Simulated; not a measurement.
C3H4SSi. Charge 0, multiplicity 1.

```xyz
9

Si   -0.574    0.605   -1.522
C    -0.246    0.149    0.225
C    -0.052   -0.854    1.049
C     0.895   -1.226    1.908
S     1.239    0.542    1.309
H     0.489    0.121   -2.441
H    -1.873   -0.018   -1.873
H    -0.667    2.081   -1.625
H     0.789   -1.401    2.970
```

Task: What are the harmonic wavenumbers in cm⁻¹ at PBE0-D4/def2-TZVP (finite differences of forces, unscaled)? (An estimate is asked.)

Result: The calculation gave: 74, 100, 161, 363, 405, 460, 597, 632, 678, 697, 803, 920, 925, 958, 975, 1354, 1785, 2222, 2244, 2252, 3246.

Task: Is this a minimum?

Result: Yes, all 21 modes are real.

Task: Give the ideal-gas thermochemistry at 298.15 K and 1 bar (rigid rotor, harmonic oscillator; point group C1, symmetry number 1).

Result: Zero-point energy 130.7 kJ/mol; H(298) − E = 150.8 kJ/mol; entropy 341.1 J/(mol·K), of which translation 166.3, rotation 111.9, vibration 62.9; G(298) − E = 49.0 kJ/mol. Modes under 100 cm⁻¹ are hindered rotations or soft bends, so the harmonic entropy is rough.

Wall-clock times of runs on this molecule (9 atoms): PBE0-D4/def2-TZVP relaxation, 88 s; PBE0-D4/def2-TZVP vibrational analysis, 3.9 min. They ran on 2 threads of Arm Neoverse V1. The hosts were shared, so the times are rough. The program was a development build.
